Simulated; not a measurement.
Ideal-gas functions of CH₃FO₂W (`[CH3][W](=[O])(=[O])[F]`) at 600 K and 1 bar, from a frequency run at PBE0-D4/def2-TZVP.

Molar mass 249.87 g/mol, point group Cs (symmetry number 1), electronic degeneracy 1, moments of inertia 137.785, 156.981, 170.074 u Å². Harmonic wavenumbers (cm⁻¹, unscaled): 137, 166, 200, 237, 238, 347, 570, 637, 704, 711, 1023, 1069, 1227, 1411, 1421, 3040, 3132, 3146.

Use S(trans) = R[1.5 ln M + 2.5 ln T − 1.1517]; rotational temperatures θ = 24.2544 K / I; S(rot) = R[ln(√π/σ · √(T³/θAθBθC)) + 1.5]; for each mode x = 1.438777 ν̃/T, S = R[x/(eˣ − 1) − ln(1 − e⁻ˣ)] and H = RT x/(eˣ − 1); 1 cm⁻¹ = 0.0119627 kJ/mol; R = 8.31446 J/(mol·K).

Question: By hand: the entropy, in J/(mol·K).

Answer: Translation 192.2. Rotation: θ = 0.176, 0.1545, 0.1426 K, giving 120.1. Vibration, mode by mode: 17.61, 16.03, 14.50, 13.12, 13.09, 10.08, 6.33, 5.56, 4.88, 4.82, 2.67, 2.45, 1.81, 1.27, 1.25, 0.05, 0.04, 0.04, in all 115.6. Electronic 0.0. Sum 427.9 J/(mol·K).

Question: By hand: H − E and G − E in kJ/mol, counted from the electronic energy.

Answer: Zero-point energy ½ × 19416 × 0.0119627 = 116.1; thermal vibration 35.3; translation, rotation and pV give 4 RT = 20.0. H − E = 171.4 kJ/mol, and G − E = 171.4 − 600 × 427.9/1000 = -85.3 kJ/mol.

Vibration gives 27 % of the entropy, 17.6 J/(mol·K) of it from the mode under 150 cm⁻¹: soft modes count most, and the harmonic formula is weakest for them.

Wall-clock times of runs on this molecule (8 atoms): PBE0-D4/def2-TZVP relaxation, 13 s; PBE0-D4/def2-TZVP vibrational analysis, 67 s. They ran on 4 threads of Intel Xeon Platinum 8488C. The hosts were shared with other jobs. The program was a development build.
